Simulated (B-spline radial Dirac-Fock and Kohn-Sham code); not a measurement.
# Scattering functions of Fm²¹⁺

System: fermium as Fm²¹⁺, [Xe] 4f14 5d10 6s1.

Method: relativistic Hartree-Fock (Dirac-Fock) wave functions, averaged over the configuration. Computed with a B-spline atomic structure program. f₀ is the Fourier transform of the spherical electron density, S the Waller-Hartree incoherent function, and s = sin θ/λ. The electron scattering factor follows from the Mott-Bethe formula f_e = 0.023934 Å⁻¹·(Z − f₀)/s².

| s (Å⁻¹) | f₀ | S | f_e (Å) |
| --- | --- | --- | --- |
| 0 | 79.000 | 0.000 | – |
| 0.05 | 78.752 | 0.221 | 203.418 |
| 0.1 | 78.019 | 0.863 | 52.610 |
| 0.15 | 76.828 | 1.865 | 24.649 |
| 0.2 | 75.226 | 3.141 | 14.824 |
| 0.25 | 73.270 | 4.601 | 10.236 |
| 0.3 | 71.029 | 6.164 | 7.704 |
| 0.35 | 68.573 | 7.769 | 6.140 |
| 0.4 | 65.974 | 9.378 | 5.090 |
| 0.45 | 63.297 | 10.973 | 4.338 |
| 0.5 | 60.604 | 12.546 | 3.772 |
| 0.6 | 55.359 | 15.625 | 2.968 |
| 0.7 | 50.523 | 18.610 | 2.417 |
| 0.8 | 46.230 | 21.486 | 2.011 |
| 0.9 | 42.496 | 24.237 | 1.699 |
| 1 | 39.268 | 26.850 | 1.454 |
| 1.1 | 36.459 | 29.307 | 1.257 |
| 1.2 | 33.978 | 31.586 | 1.097 |
| 1.4 | 29.711 | 35.572 | 0.858 |
| 1.6 | 26.081 | 38.902 | 0.691 |
| 1.8 | 22.961 | 41.792 | 0.569 |
| 2 | 20.344 | 44.411 | 0.477 |
| 2.5 | 15.891 | 50.192 | 0.322 |
| 3 | 13.482 | 55.070 | 0.230 |
| 3.5 | 11.815 | 58.971 | 0.172 |
| 4 | 10.283 | 61.948 | 0.134 |
| 5 | 7.591 | 66.074 | 0.088 |
| 6 | 5.886 | 68.897 | 0.063 |

f₀ starts at the number of electrons, 79, and has fallen to half at s ≈ 0.99 Å⁻¹. The sum of ⟨r²⟩ over the electrons is 13.50 bohr². For an ion f_e diverges as s goes to zero, because of the net charge.
